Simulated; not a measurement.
`CC(C)[NH][Ti]([Cl])([Cl])[Cl]`. Total charge 0; spin multiplicity 1. The structure was optimised at the PBE0-D4/def2-TZVP level. It is one conformer, not always the lowest.

```xyz
16

C    -0.106   -0.439    1.487
C     0.827   -0.095    0.342
C     1.305    1.348    0.419
N     0.184   -0.339   -0.943
Ti   -1.524   -0.683   -1.507
Cl   -2.195   -2.611   -0.693
Cl   -2.835    0.918   -0.766
Cl   -1.435   -0.710   -3.692
H     0.404   -0.287    2.440
H    -0.991    0.203    1.476
H    -0.431   -1.480    1.436
H     1.700   -0.759    0.399
H     0.453    2.030    0.366
H     1.833    1.523    1.359
H     1.987    1.585   -0.401
H     0.825   -0.203   -1.722
```

(1) What is the dipole moment at ωB97M-V/def2-TZVPP? (Best estimate.)

(2) And with PBE, r2SCAN, B3LYP? (Estimate.)

(3) Give the Mulliken charges with ωB97M-V, PBE, r2SCAN in def2-TZVPP. (Best estimate.)

Answers

(1) The calculation gave: 3.88 D, with components (3.54, 0.90, 1.31) D in this frame, pointing from negative to positive charge.

(2) The program gave: PBE 3.82 D, r2SCAN 3.93 D, B3LYP 3.87 D.

(3) The calculation gave: 
```
atom  ωB97M-V    PBE  r2SCAN
  C1    -0.32  -0.23   -0.16
  C2    -0.01   0.08    0.15
  C3    -0.28  -0.25   -0.14
  N4    -0.31  -0.30   -0.38
 Ti5     0.59   0.62    0.75
 Cl6    -0.19  -0.22   -0.24
 Cl7    -0.20  -0.22   -0.25
 Cl8    -0.17  -0.19   -0.22
  H9     0.11   0.08    0.05
 H10     0.12   0.08    0.06
 H11     0.13   0.09    0.07
 H12     0.10   0.07    0.02
 H13     0.12   0.10    0.06
 H14     0.10   0.08    0.05
 H15     0.10   0.08    0.04
 H16     0.11   0.14    0.15
```

B3LYP here is the variant with VWN-RPA as its local correlation; programs differ in this.

Wall times of runs on this molecule (16 atoms): PBE0-D4/def2-TZVPP single point, 12 s; B97M-V/def2-TZVPP single point, 16 s; wB97M-V/def2-TZVPP single point, 22 s; PBE0-D4/def2-TZVP relaxation, 73 s; PBE0-D4/def2-TZVP vibrational analysis, 4.6 min. They ran on one NVIDIA H100 GPU, with 5 threads of AMD EPYC 7R13. The hosts and some GPUs were shared, so the times are rough. The program was a development build.
